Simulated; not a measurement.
**Molecular dynamics of CH2FNOSi**

Input:

```yaml
crystal:
  periodic: [false, false, false]
  atoms:
    - { symbol: F, position_ang: [-2.113808, -0.380449, 0.666221] }
    - { symbol: Si, position_ang: [-0.723838, 0.40219, 0.377504] }
    - { symbol: "N", position_ang: [0.062807, 0.218211, -1.286285] }
    - { symbol: C, position_ang: [0.975746, -0.471869, -0.603916] }
    - { symbol: O, position_ang: [0.702588, -0.599353, 0.774441] }
    - { symbol: H, position_ang: [-0.737066, 1.698589, 1.031936] }
    - { symbol: H, position_ang: [1.89487, -0.935418, -1.005701] }
basis:
  gaussian: { orbitals: STO-3G }
hamiltonian:
  xc: pbe0
md:
  timestep: 0.5
  n_steps: 600
  ensemble: nve_milne
  temperature: 1000.0
  initial_velocities: maxwell_boltzmann
  seed: 954797
```

Launched with:

```bash
$ dft run input.yaml --threads 1 --pin off --max-ram 2048MiB --backend cpu --events-out ev --progress --plain --runs-dir out
```

It starts from a relaxed structure.

Output, in part (step lines, the closing report, with atoms numbered from 0):

```
md step     0: t =     0.00 fs  T =  1000.0 K  F+E_penalty+E_count = -14999.50713581 eV  E_kin = 0.646300 eV  conserved = -14998.86083582 eV  (24 SCF iters)
md step     1: t =     0.50 fs  T =   990.6 K  F+E_penalty+E_count = -14999.50099977 eV  E_kin = 0.640246 eV  conserved = -14998.86075411 eV  (30 SCF iters)
md step     2: t =     1.00 fs  T =   963.8 K  F+E_penalty+E_count = -14999.48374997 eV  E_kin = 0.622910 eV  conserved = -14998.86084046 eV  (30 SCF iters)
md step     3: t =     1.50 fs  T =   924.2 K  F+E_penalty+E_count = -14999.45817327 eV  E_kin = 0.597310 eV  conserved = -14998.86086345 eV  (30 SCF iters)
md step     4: t =     2.00 fs  T =   877.3 K  F+E_penalty+E_count = -14999.42786490 eV  E_kin = 0.567019 eV  conserved = -14998.86084553 eV  (30 SCF iters)
md step     5: t =     2.50 fs  T =   828.7 K  F+E_penalty+E_count = -14999.39643105 eV  E_kin = 0.535588 eV  conserved = -14998.86084347 eV  (30 SCF iters)
md step     6: t =     3.00 fs  T =   782.9 K  F+E_penalty+E_count = -14999.36681516 eV  E_kin = 0.505961 eV  conserved = -14998.86085449 eV  (30 SCF iters)
md step     7: t =     3.50 fs  T =   742.7 K  F+E_penalty+E_count = -14999.34085470 eV  E_kin = 0.480004 eV  conserved = -14998.86085023 eV  (30 SCF iters)
[... lines left out ...]
md step   597: t =   298.50 fs  T =   522.2 K  F+E_penalty+E_count = -14999.19831913 eV  E_kin = 0.337471 eV  conserved = -14998.86084821 eV  (30 SCF iters)
md step   598: t =   299.00 fs  T =   544.0 K  F+E_penalty+E_count = -14999.21244430 eV  E_kin = 0.351597 eV  conserved = -14998.86084712 eV  (30 SCF iters)
md step   599: t =   299.50 fs  T =   559.4 K  F+E_penalty+E_count = -14999.22237871 eV  E_kin = 0.361519 eV  conserved = -14998.86085921 eV  (30 SCF iters)
md step   600: t =   300.00 fs  T =   566.8 K  F+E_penalty+E_count = -14999.22715433 eV  E_kin = 0.366307 eV  conserved = -14998.86084695 eV  (24 SCF iters)
Total energy: -14999.22716593 eV, -551.2114315067 hartree
Atom 0 at    -1.987262    -0.493362     0.664020 Å, force     0.089947     0.963104    -0.455752 eV/Å
Atom 1 at    -0.691108     0.503147     0.414770 Å, force    -0.976409    -2.429962     0.528887 eV/Å
Atom 2 at     0.115602     0.419572    -1.255192 Å, force    -0.282471     0.221451     0.323978 eV/Å
Atom 3 at     0.843221    -0.527801    -0.659029 Å, force     0.226224     0.022325     0.703720 eV/Å
Atom 4 at     0.566720    -0.759350     0.713227 Å, force     0.422799     0.871546    -1.126936 eV/Å
Atom 5 at    -0.794451     1.555202     1.372777 Å, force     0.192678     0.828455     0.214036 eV/Å
Atom 6 at     1.657209    -1.068902    -1.147143 Å, force     0.327232    -0.476919    -0.187933 eV/Å
Dipole moment:    -0.067468     0.217650     0.261830 e Å
```

The steps, from the saved trajectory:

```tsv
time (fs)	T (K)	potential energy less start (eV)	conserved less start (meV/atom)
0.0	1000	0.000	0.00
10.0	480	0.336	0.00
20.0	547	0.292	0.00
30.0	259	0.479	0.00
40.0	307	0.448	0.00
50.0	446	0.358	0.00
60.0	492	0.328	0.00
70.0	712	0.186	0.00
80.0	522	0.309	0.00
90.0	635	0.236	0.00
100.0	348	0.421	0.00
110.0	362	0.412	0.00
120.0	261	0.477	0.00
130.0	561	0.284	0.00
140.0	730	0.175	0.00
150.0	554	0.288	0.00
160.0	603	0.256	0.00
170.0	275	0.469	0.00
180.0	342	0.425	0.00
190.0	538	0.299	0.00
200.0	665	0.216	0.00
210.0	747	0.163	0.00
220.0	511	0.316	0.00
230.0	419	0.376	0.00
240.0	356	0.416	0.00
250.0	364	0.411	0.00
260.0	461	0.348	0.00
270.0	615	0.249	0.00
280.0	675	0.210	0.00
290.0	773	0.146	0.00
300.0	567	0.280	0.00
```

The run went to its last step. The conserved energy stayed within 0.012 meV per atom of its start (net change -0.0016 meV per atom), so the integration is sound. The temperature averaged 0.51 of the 1000 K drawn at the start: a run that starts near a minimum puts about half its kinetic energy into the potential. A run of 0.3 ps of so small a system gives no equilibrium averages. Limits of this set-up: minimal basis.

The same pairs are bonded in the first frame and the last. Pairs count as bonded within 1.25 times the sum of covalent radii (0.12 Å more for H–H).

Last frame:

```xyz
7
Properties=species:S:1:pos:R:3
F -1.987 -0.493 0.664
Si -0.691 0.503 0.415
N 0.116 0.420 -1.255
C 0.843 -0.528 -0.659
O 0.567 -0.759 0.713
H -0.794 1.555 1.373
H 1.657 -1.069 -1.147
```

Run time: 12 min on 1 thread of Arm Neoverse V2, on a shared host, peak memory 0.088 GiB.
